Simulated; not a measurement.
Born–Oppenheimer molecular dynamics of C2H9BOSi (14 atoms, charge 0, multiplicity 1). It starts from a relaxed structure.

Computed with RKS BLYP-D4/6-31G.

```
ensemble        : NVT, Nosé–Hoover chain
time step       : 0.5 fs
steps asked     : 300
set temperature : 1000 K
thermostat      : time constant 3 fs, chain length 1
seed            : 252990
```

Frames 1 fs apart, positions in Å, forces in eV/Å.

Velocities at 135.0 fs (Å/ps):

```
B 5.62 7.23 -7.51
Si -2.88 3.11 2.70
C 5.34 -2.20 -0.46
C 7.08 -6.22 -2.88
O 2.23 -1.57 7.01
H -22.09 15.73 -63.48
H -11.53 3.75 31.31
H -41.11 48.56 -24.20
H 28.24 18.57 9.65
H -11.33 -33.16 -5.03
H -35.30 -22.11 9.22
H -22.84 -61.39 -10.91
H -20.90 -12.45 -34.20
H -26.62 3.58 21.51
```

```xyz
14
Properties=species:S:1:pos:R:3:forces:R:3 time_fs=135.0 energy_less_start_eV=1.333 T=904
B -0.653 1.746 -0.551 1.00 -0.69 -0.67
Si -0.089 -0.157 -0.025 1.96 1.67 -0.48
C 1.763 0.124 0.698 0.30 -0.68 0.34
C -0.808 -1.928 0.191 0.50 -0.46 -3.50
O 0.388 0.837 -1.834 -1.19 -0.71 0.21
H 0.218 2.543 -0.137 -1.29 -0.37 -0.21
H -1.746 1.853 -1.047 0.16 0.59 0.16
H 2.123 -0.805 1.320 -0.50 1.72 -0.62
H 1.683 1.126 1.302 0.49 -1.81 -0.83
H 2.502 0.225 -0.181 -1.00 0.11 1.07
H -1.161 -1.706 1.108 -1.86 0.45 4.05
H -1.746 -2.080 -0.456 1.48 -0.40 0.54
H -0.079 -2.759 0.365 -0.52 0.30 -0.93
H -0.201 0.594 -2.633 0.47 0.29 0.86
14
Properties=species:S:1:pos:R:3:forces:R:3 time_fs=136.0 energy_less_start_eV=1.056 T=910
B -0.647 1.752 -0.559 0.52 -1.00 -0.82
Si -0.092 -0.154 -0.022 1.90 1.67 -0.34
C 1.769 0.121 0.698 -0.46 0.66 -0.14
C -0.801 -1.934 0.187 -1.14 0.01 -2.23
O 0.389 0.835 -1.828 -1.34 -0.71 0.16
H 0.191 2.557 -0.198 -0.81 -0.04 0.12
H -1.756 1.859 -1.017 0.17 0.53 0.04
H 2.082 -0.753 1.295 0.10 0.31 0.33
H 1.712 1.135 1.308 0.39 -1.97 -1.05
H 2.487 0.194 -0.181 -0.73 0.24 0.80
H -1.202 -1.725 1.134 -1.03 0.02 2.21
H -1.760 -2.140 -0.464 1.92 0.02 0.78
H -0.101 -2.769 0.328 -0.04 0.00 -0.63
H -0.224 0.599 -2.609 0.54 0.26 0.76
14
Properties=species:S:1:pos:R:3:forces:R:3 time_fs=137.0 energy_less_start_eV=0.975 T=820
B -0.642 1.757 -0.567 -0.05 -1.39 -0.95
Si -0.093 -0.150 -0.020 1.82 1.64 -0.19
C 1.773 0.120 0.697 -1.41 2.19 -0.99
C -0.796 -1.940 0.181 -2.54 0.51 -0.58
O 0.390 0.833 -1.821 -1.29 -0.64 0.33
H 0.160 2.569 -0.253 -0.24 0.40 0.45
H -1.764 1.870 -0.988 0.18 0.45 -0.07
H 2.046 -0.702 1.275 0.78 -1.60 1.63
H 1.742 1.125 1.303 0.26 -1.75 -1.05
H 2.467 0.168 -0.174 -0.31 0.33 0.33
H -1.250 -1.743 1.178 0.00 -0.36 0.20
H -1.756 -2.195 -0.464 1.94 0.38 0.78
H -0.121 -2.779 0.289 0.43 -0.31 -0.33
H -0.240 0.606 -2.580 0.42 0.16 0.43
14
Properties=species:S:1:pos:R:3:forces:R:3 time_fs=138.0 energy_less_start_eV=1.060 T=677
B -0.636 1.761 -0.574 -0.56 -1.73 -1.02
Si -0.094 -0.146 -0.018 1.73 1.58 -0.03
C 1.776 0.120 0.696 -2.19 2.89 -1.60
C -0.793 -1.945 0.176 -3.20 0.72 0.60
O 0.390 0.831 -1.815 -1.08 -0.52 0.65
H 0.128 2.584 -0.300 0.30 0.84 0.70
H -1.769 1.884 -0.963 0.18 0.34 -0.17
H 2.019 -0.669 1.272 1.20 -2.99 2.56
H 1.772 1.100 1.288 0.11 -1.14 -0.81
H 2.445 0.147 -0.164 0.20 0.35 -0.25
H -1.294 -1.762 1.221 0.78 -0.54 -1.12
H -1.734 -2.242 -0.456 1.62 0.64 0.59
H -0.136 -2.791 0.249 0.76 -0.44 -0.06
H -0.252 0.613 -2.548 0.15 0.02 -0.04
14
Properties=species:S:1:pos:R:3:forces:R:3 time_fs=139.0 energy_less_start_eV=1.088 T=625
B -0.632 1.763 -0.583 -0.85 -1.85 -0.96
Si -0.095 -0.142 -0.016 1.65 1.50 0.12
C 1.777 0.123 0.694 -2.41 1.60 -1.29
C -0.793 -1.949 0.171 -3.02 0.62 1.40
O 0.390 0.829 -1.809 -0.82 -0.40 0.99
H 0.100 2.607 -0.338 0.62 1.07 0.83
H -1.773 1.901 -0.940 0.16 0.23 -0.28
H 2.004 -0.664 1.292 1.08 -2.72 2.26
H 1.803 1.066 1.267 0.00 -0.11 -0.30
H 2.426 0.130 -0.157 0.68 0.28 -0.79
H -1.329 -1.786 1.252 1.25 -0.58 -1.80
H -1.698 -2.282 -0.444 0.97 0.77 0.19
H -0.143 -2.807 0.211 0.87 -0.29 0.16
H -0.261 0.621 -2.519 -0.16 -0.13 -0.52
14
Properties=species:S:1:pos:R:3:forces:R:3 time_fs=140.0 energy_less_start_eV=1.075 T=651
B -0.628 1.763 -0.592 -0.82 -1.60 -0.78
Si -0.094 -0.138 -0.014 1.56 1.39 0.26
C 1.776 0.126 0.691 -2.17 -1.17 -0.49
C -0.795 -1.952 0.167 -2.12 0.36 2.06
O 0.389 0.826 -1.802 -0.66 -0.30 1.16
H 0.078 2.639 -0.368 0.64 0.94 0.84
H -1.775 1.919 -0.919 0.12 0.11 -0.39
H 2.000 -0.685 1.333 0.63 -1.20 0.95
H 1.833 1.031 1.244 -0.05 1.24 0.43
H 2.413 0.115 -0.158 0.94 0.15 -1.05
H -1.352 -1.815 1.266 1.50 -0.52 -2.08
H -1.653 -2.314 -0.430 0.00 0.72 -0.43
H -0.142 -2.825 0.174 0.78 0.12 0.37
H -0.272 0.627 -2.495 -0.37 -0.22 -0.85
14
Properties=species:S:1:pos:R:3:forces:R:3 time_fs=141.0 energy_less_start_eV=1.147 T=678
B -0.625 1.762 -0.602 -0.54 -0.98 -0.51
Si -0.093 -0.132 -0.012 1.45 1.25 0.40
C 1.774 0.129 0.687 -1.70 -3.72 0.02
C -0.798 -1.956 0.165 -0.78 0.12 2.58
O 0.387 0.823 -1.795 -0.74 -0.28 1.04
H 0.062 2.681 -0.392 0.41 0.47 0.74
H -1.776 1.940 -0.902 0.09 -0.02 -0.49
H 2.001 -0.719 1.385 0.21 0.33 -0.43
H 1.864 1.006 1.223 -0.01 2.36 1.08
H 2.409 0.102 -0.169 0.88 0.00 -0.86
H -1.362 -1.851 1.260 1.57 -0.42 -2.05
H -1.607 -2.340 -0.419 -1.13 0.49 -1.20
H -0.134 -2.842 0.139 0.59 0.63 0.55
H -0.287 0.631 -2.478 -0.31 -0.24 -0.88
14
Properties=species:S:1:pos:R:3:forces:R:3 time_fs=142.0 energy_less_start_eV=1.241 T=746
B -0.622 1.760 -0.614 -0.18 -0.16 -0.20
Si -0.092 -0.126 -0.010 1.32 1.09 0.53
C 1.769 0.129 0.682 -1.05 -4.74 0.33
C -0.803 -1.959 0.165 0.52 -0.10 2.68
O 0.385 0.820 -1.786 -1.08 -0.32 0.62
H 0.048 2.731 -0.409 0.09 -0.20 0.60
H -1.777 1.961 -0.889 0.07 -0.15 -0.58
H 2.005 -0.752 1.437 -0.07 1.33 -1.40
H 1.897 1.003 1.212 0.01 2.48 1.15
H 2.413 0.087 -0.188 0.53 -0.10 -0.30
H -1.356 -1.893 1.233 1.44 -0.27 -1.67
H -1.568 -2.364 -0.420 -1.98 0.25 -1.84
H -0.118 -2.855 0.108 0.37 1.08 0.70
H -0.305 0.634 -2.468 0.02 -0.18 -0.62
14
Properties=species:S:1:pos:R:3:forces:R:3 time_fs=143.0 energy_less_start_eV=1.273 T=917
B -0.619 1.757 -0.627 0.09 0.68 0.10
Si -0.090 -0.119 -0.007 1.13 0.92 0.65
C 1.764 0.125 0.678 -0.18 -4.13 0.81
C -0.808 -1.963 0.167 1.35 -0.50 1.71
O 0.382 0.816 -1.776 -1.54 -0.38 0.05
H 0.034 2.784 -0.423 -0.18 -0.87 0.46
H -1.776 1.984 -0.880 0.07 -0.29 -0.65
H 2.009 -0.776 1.481 -0.23 1.83 -1.96
H 1.934 1.024 1.210 -0.16 1.41 0.52
H 2.423 0.070 -0.213 0.06 -0.15 0.40
H -1.336 -1.942 1.187 0.98 -0.09 -0.73
H -1.544 -2.387 -0.439 -2.04 0.29 -1.93
H -0.098 -2.858 0.079 0.16 1.38 0.79
H -0.326 0.634 -2.463 0.49 -0.10 -0.23
14
Properties=species:S:1:pos:R:3:forces:R:3 time_fs=144.0 energy_less_start_eV=1.355 T=1119
B -0.615 1.755 -0.641 0.21 1.41 0.39
Si -0.087 -0.110 -0.004 0.89 0.76 0.79
C 1.757 0.117 0.674 0.78 -2.76 1.33
C -0.812 -1.968 0.171 1.85 -1.05 -0.85
O 0.377 0.811 -1.764 -1.91 -0.41 -0.50
H 0.016 2.836 -0.433 -0.32 -1.42 0.34
H -1.775 2.006 -0.876 0.09 -0.43 -0.71
H 2.010 -0.784 1.510 -0.32 1.99 -2.21
H 1.973 1.062 1.214 -0.51 -0.11 -0.35
H 2.435 0.049 -0.237 -0.37 -0.15 1.00
H -1.303 -1.999 1.128 -0.01 0.03 1.13
H -1.538 -2.410 -0.480 -1.28 0.72 -1.29
H -0.073 -2.848 0.056 -0.01 1.48 0.81
H -0.344 0.634 -2.461 0.90 -0.05 0.13
14
Properties=species:S:1:pos:R:3:forces:R:3 time_fs=145.0 energy_less_start_eV=1.616 T=1221
B -0.611 1.754 -0.657 0.17 1.94 0.65
Si -0.084 -0.100 0.001 0.59 0.59 0.95
C 1.751 0.106 0.670 1.61 -1.45 1.64
C -0.816 -1.974 0.174 2.45 -1.24 -4.47
O 0.371 0.806 -1.751 -2.08 -0.39 -0.92
H -0.007 2.881 -0.442 -0.33 -1.79 0.24
H -1.773 2.027 -0.879 0.13 -0.58 -0.76
H 2.009 -0.774 1.522 -0.35 1.90 -2.23
H 2.013 1.104 1.214 -0.87 -1.35 -1.00
H 2.445 0.024 -0.255 -0.67 -0.12 1.39
H -1.266 -2.063 1.073 -1.42 -0.09 3.73
H -1.544 -2.428 -0.539 -0.26 1.24 -0.26
H -0.044 -2.821 0.037 -0.10 1.37 0.72
H -0.355 0.633 -2.456 1.14 -0.04 0.32
14
Properties=species:S:1:pos:R:3:forces:R:3 time_fs=146.0 energy_less_start_eV=1.807 T=1327
B -0.606 1.754 -0.674 0.02 2.27 0.88
Si -0.080 -0.089 0.006 0.24 0.44 1.14
C 1.745 0.092 0.668 2.15 -0.38 1.60
C -0.817 -1.982 0.175 2.50 -0.85 -6.68
O 0.363 0.799 -1.737 -1.98 -0.32 -1.12
H -0.036 2.912 -0.449 -0.22 -1.97 0.17
H -1.769 2.045 -0.890 0.16 -0.71 -0.80
H 2.004 -0.743 1.512 -0.32 1.52 -1.96
H 2.048 1.137 1.205 -1.15 -2.06 -1.33
H 2.450 -0.005 -0.260 -0.82 -0.08 1.51
H -1.240 -2.135 1.049 -2.20 -0.38 5.03
H -1.553 -2.437 -0.607 0.55 1.56 0.74
H -0.014 -2.778 0.023 -0.05 1.04 0.54
H -0.357 0.632 -2.448 1.13 -0.08 0.28
```

Of the whole run (150 fs, mean temperature of the second half 1007 K): The conserved energy stayed within 1.5 meV per atom of its start (net change 0.83 meV per atom), so the integration is sound. A run of 0.15 ps of so small a system gives no equilibrium averages. Limits of this set-up: no polarisation functions.

The run took 20 min on 1 thread of Intel(R) Xeon(R) Processor @ 2.70GHz, on a shared host, peak memory 0.12 GiB.
